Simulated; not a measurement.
In(NCMe)Cl3 (C₂H₃Cl₃InN). Total charge 0; singlet. Geometry r2SCAN-D4/def2-SVP.

```xyz
10

C    -0.081   -0.429    0.810
C    -0.198   -1.098    2.085
Cl    2.037    2.573   -1.726
Cl   -1.920    2.165   -2.343
Cl    0.618   -0.694   -3.600
In    0.214    1.188   -2.253
N     0.012    0.108   -0.210
H    -1.005   -1.844    2.040
H    -0.426   -0.364    2.871
H     0.749   -1.604    2.326
```

In the def2 sets In takes a core potential; there is no spin–orbit coupling. LC-ωPBE has ω = 0.4 bohr⁻¹.

Task: Estimate the orbital energies around the gap (eV) with PBE-D4/def2-SVP, r2SCAN-D4/def2-TZVP, PBE0-D4/def2-SVP, PBE0-D4/def2-TZVP, LC-ωPBE/def2-TZVP.

Result: 
```json
{"orbital": "HOMO−9", "PBE-D4/def2-SVP": "-10.07", "r2SCAN-D4/def2-TZVP": "-10.44", "PBE0-D4/def2-SVP": "-11.59", "PBE0-D4/def2-TZVP": "-11.56", "LC-ωPBE/def2-TZVP": "-14.54"}
{"orbital": "HOMO−8", "PBE-D4/def2-SVP": "-9.74", "r2SCAN-D4/def2-TZVP": "-10.27", "PBE0-D4/def2-SVP": "-11.23", "PBE0-D4/def2-TZVP": "-11.36", "LC-ωPBE/def2-TZVP": "-14.25"}
{"orbital": "HOMO−7", "PBE-D4/def2-SVP": "-8.22", "r2SCAN-D4/def2-TZVP": "-8.79", "PBE0-D4/def2-SVP": "-9.61", "PBE0-D4/def2-TZVP": "-9.77", "LC-ωPBE/def2-TZVP": "-12.57"}
{"orbital": "HOMO−6", "PBE-D4/def2-SVP": "-8.22", "r2SCAN-D4/def2-TZVP": "-8.79", "PBE0-D4/def2-SVP": "-9.61", "PBE0-D4/def2-TZVP": "-9.77", "LC-ωPBE/def2-TZVP": "-12.57"}
{"orbital": "HOMO−5", "PBE-D4/def2-SVP": "-7.14", "r2SCAN-D4/def2-TZVP": "-7.77", "PBE0-D4/def2-SVP": "-8.63", "PBE0-D4/def2-TZVP": "-8.84", "LC-ωPBE/def2-TZVP": "-11.72"}
{"orbital": "HOMO−4", "PBE-D4/def2-SVP": "-6.89", "r2SCAN-D4/def2-TZVP": "-7.54", "PBE0-D4/def2-SVP": "-8.36", "PBE0-D4/def2-TZVP": "-8.60", "LC-ωPBE/def2-TZVP": "-11.46"}
{"orbital": "HOMO−3", "PBE-D4/def2-SVP": "-6.89", "r2SCAN-D4/def2-TZVP": "-7.54", "PBE0-D4/def2-SVP": "-8.36", "PBE0-D4/def2-TZVP": "-8.60", "LC-ωPBE/def2-TZVP": "-11.46"}
{"orbital": "HOMO−2", "PBE-D4/def2-SVP": "-6.84", "r2SCAN-D4/def2-TZVP": "-7.50", "PBE0-D4/def2-SVP": "-8.31", "PBE0-D4/def2-TZVP": "-8.54", "LC-ωPBE/def2-TZVP": "-11.33"}
{"orbital": "HOMO−1", "PBE-D4/def2-SVP": "-6.84", "r2SCAN-D4/def2-TZVP": "-7.50", "PBE0-D4/def2-SVP": "-8.31", "PBE0-D4/def2-TZVP": "-8.54", "LC-ωPBE/def2-TZVP": "-11.33"}
{"orbital": "HOMO", "PBE-D4/def2-SVP": "-6.71", "r2SCAN-D4/def2-TZVP": "-7.39", "PBE0-D4/def2-SVP": "-8.19", "PBE0-D4/def2-TZVP": "-8.45", "LC-ωPBE/def2-TZVP": "-11.30"}
{"orbital": "LUMO", "PBE-D4/def2-SVP": "-2.28", "r2SCAN-D4/def2-TZVP": "-2.32", "PBE0-D4/def2-SVP": "-1.40", "PBE0-D4/def2-TZVP": "-1.62", "LC-ωPBE/def2-TZVP": "0.66"}
{"orbital": "LUMO+1", "PBE-D4/def2-SVP": "-2.19", "r2SCAN-D4/def2-TZVP": "-2.08", "PBE0-D4/def2-SVP": "-1.17", "PBE0-D4/def2-TZVP": "-1.24", "LC-ωPBE/def2-TZVP": "1.13"}
{"orbital": "LUMO+2", "PBE-D4/def2-SVP": "-2.19", "r2SCAN-D4/def2-TZVP": "-2.08", "PBE0-D4/def2-SVP": "-1.17", "PBE0-D4/def2-TZVP": "-1.24", "LC-ωPBE/def2-TZVP": "1.13"}
{"orbital": "LUMO+3", "PBE-D4/def2-SVP": "-0.38", "r2SCAN-D4/def2-TZVP": "-0.20", "PBE0-D4/def2-SVP": "0.41", "PBE0-D4/def2-TZVP": "-0.19", "LC-ωPBE/def2-TZVP": "1.77"}
{"orbital": "LUMO+4", "PBE-D4/def2-SVP": "0.40", "r2SCAN-D4/def2-TZVP": "0.49", "PBE0-D4/def2-SVP": "1.20", "PBE0-D4/def2-TZVP": "0.86", "LC-ωPBE/def2-TZVP": "2.86"}
{"orbital": "LUMO+5", "PBE-D4/def2-SVP": "1.31", "r2SCAN-D4/def2-TZVP": "1.28", "PBE0-D4/def2-SVP": "2.10", "PBE0-D4/def2-TZVP": "1.36", "LC-ωPBE/def2-TZVP": "2.99"}
```

Wall times with 10 atoms in the input: PBE-D4/def2-SVP single point, 1.2 s; PBE0-D4/def2-SVP single point, 2.1 s; LC-wPBE/def2-TZVP single point, 4 s; r2SCAN-D4/def2-TZVP single point, 6.5 s; PBE0-D4/def2-TZVP single point, 7 s. They ran on 4 threads of Arm Neoverse V2. Launch command: `dft run in.yaml --threads 4 --pin off --events-out ev --progress --plain --max-ram 4787MiB`. Each time covers all that its run computed. The hosts were shared, and the program was a development build.
